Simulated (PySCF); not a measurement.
The PySCF input:
```python
from pyscf import gto, scf, dft

mol = gto.Mole()
mol.atom = '''
    C    -0.001492    0.046936   -1.121829
    Cl    0.000870   -0.027357    0.653867
    H    -0.032176    1.090666   -1.418473
    H     0.905540   -0.427399   -1.483233
    H    -0.879195   -0.479816   -1.483053
'''
mol.basis = 'pc-2'
mol.charge = 0
mol.spin = 0
mol.verbose = 4
mol.build()

mf = dft.RKS(mol)
mf.xc = 'b3lyp'
mf = mf.density_fit(auxbasis='def2-universal-jkfit')
mf.kernel()
```

**Question.** What HOMO energy does DF-B3LYP/pc-2 (PySCF) give?

**Answer.** -8.21 eV

**Question.** Estimate the number of basis functions that DF-B3LYP/pc-2 returns for this input.

**Answer.** 106

**Question.** Give the total energy at the level DF-B3LYP/pc-2.

**Answer.** -500.171303 Ha

**Question.** Give the nuclear repulsion energy at the level DF-B3LYP/pc-2.

**Answer.** 51.4949 Eh
